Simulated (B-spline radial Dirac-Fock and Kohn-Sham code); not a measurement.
## Ionisation of each subshell: Md²⁺

System: the Md²⁺ ion, 1s2 2s2 2p6 3s2 3p6 3d10 4s2 4p6 4d10 4f14 5s2 5p6 5d10 5f13 6s2 6p6; nuclear rms radius 5.8921 fm (A = 258).

Calculated with a radial atomic solver, using relaxed Dirac-Fock hole states (ΔSCF) with Breit and QED corrections and a finite nucleus. Electron correlation is not included. Energies are counted from the vacuum level. Subshells whose hole state is unreliable or did not converge are left out.

All terms are in eV, carry their sign (relaxation lowers the binding energy) and add up to the binding energy; ⟨r⟩ is the mean radius of the orbital in the initial state.

| subshell | −ε (Koopmans) | relaxation | Breit | self-energy | vacuum polarisation | binding energy | ⟨r⟩ (bohr) |
| --- | --- | --- | --- | --- | --- | --- | --- |
| 1s | 146686.2 | -116.66 | -668.92 | -505.13 | 146.18 | 145541.7 | 0.012 |
| 2s | 28638.6 | -70.78 | -87.48 | -88.50 | 25.16 | 28417.0 | 0.049 |
| 2p1/2 | 27688.6 | -77.39 | -145.17 | -12.42 | 4.20 | 27457.8 | 0.039 |
| 2p3/2 | 21524.4 | -69.13 | -71.04 | -8.28 | -0.69 | 21375.2 | 0.050 |
| 3s | 7541.0 | -41.93 | -18.08 | -20.81 | 5.99 | 7466.2 | 0.127 |
| 3p1/2 | 7105.1 | -43.81 | -30.28 | -3.52 | 1.12 | 7028.6 | 0.119 |
| 3p3/2 | 5637.8 | -39.22 | -13.86 | -2.32 | -0.22 | 5582.2 | 0.139 |
| 3d3/2 | 4966.6 | -43.34 | -12.92 | 1.16 | -0.24 | 4911.3 | 0.120 |
| 3d5/2 | 4688.8 | -41.91 | -8.60 | 0.48 | -0.22 | 4638.5 | 0.126 |
| 4s | 2079.8 | -21.61 | -4.44 | -5.75 | 1.67 | 2049.6 | 0.274 |
| 4p1/2 | 1875.9 | -21.91 | -7.53 | -0.88 | 0.31 | 1845.9 | 0.271 |
| 4p3/2 | 1471.3 | -19.45 | -2.94 | -0.57 | -0.07 | 1448.3 | 0.309 |
| 4d3/2 | 1151.6 | -19.95 | -2.38 | 0.34 | -0.08 | 1129.5 | 0.303 |
| 4d5/2 | 1079.8 | -19.26 | -1.29 | 0.17 | -0.07 | 1059.3 | 0.314 |
| 5s | 507.1 | -9.99 | -1.09 | -1.55 | 0.45 | 494.9 | 0.561 |
| 5p1/2 | 420.6 | -9.64 | -1.80 | -0.21 | 0.08 | 409.1 | 0.578 |
| 5p3/2 | 316.1 | -8.02 | -0.59 | -0.13 | -0.02 | 307.3 | 0.657 |
| 5d3/2 | 187.7 | -7.04 | -0.36 | 0.09 | -0.02 | 180.3 | 0.719 |
| 5d5/2 | 171.7 | -6.54 | -0.12 | 0.05 | -0.02 | 165.1 | 0.747 |
| 5f | 27.70 | -3.71 | 0.10 | 0.04 | -0.01 | 24.12 | 1.080 |
| 6s | 88.22 | -2.04 | -0.21 | -0.32 | 0.09 | 85.75 | 1.252 |
| 6p1/2 | 60.04 | -1.70 | -0.29 | -0.04 | 0.01 | 58.02 | 1.378 |
| 6p3/2 | 42.57 | -0.99 | -0.07 | -0.01 | -0.01 | 41.50 | 1.652 |

For the deepest level, K (1s), the Breit terms make up -0.460 % of the binding energy, QED -0.247 % and orbital relaxation -0.080 %.

Spin-orbit splittings: 2p 6082.6 eV, 3p 1446.4 eV, 3d 272.7 eV, 4p 397.6 eV, 4d 70.22 eV, 5p 101.8 eV, 5d 15.25 eV.

Going to the tabulated ground configuration of the next ion removes an electron from O6,7 (5f), computed at 24.12 eV. NIST lists 24.3 ± 0.4 eV as the ionisation energy of this species (semi-empirical), +0.18 eV from the computed value, within the stated uncertainty.
